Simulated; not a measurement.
Results at the PBE0-D4/def2-TZVP geometry: HOMO energy (B3LYP/def2-TZVPP) -7.75 eV; LUMO energy (ωB97M-V/def2-TZVPP) 1.59 eV; size of the dipole moment (PBE/def2-TZVPP) 1.51 D.

Each molecule was computed in one conformer, which needn't be the lowest.

Problem. Which molecule gave them?
A. `F[SiH](Cl)C#[C][GeH3]`
B. `C=C[SiH2][Si](O)(O)F`
C. `O[SiH](O)O[SiH](F)F`
D. `Cl[SiH2]O[SiH2]Cl`

Solution. B. The others give `Cl[SiH2]O[SiH2]Cl`: -8.74, 1.79, 1.22; `F[SiH](Cl)C#[C][GeH3]`: -8.30, 0.90, 2.38; `O[SiH](O)O[SiH](F)F`: -9.19, 1.96, 2.11.

B3LYP here is the variant with VWN-RPA as its local correlation; programs differ in this.

Wall times of runs on species here: PBE0-D4/def2-TZVP vibrational analysis (3 runs), 1.7 to 2 min each. They ran on 2 to 4 threads (processor not recorded), plus one NVIDIA H100 GPU for 2 of the runs. Some shared GPUs; development build.
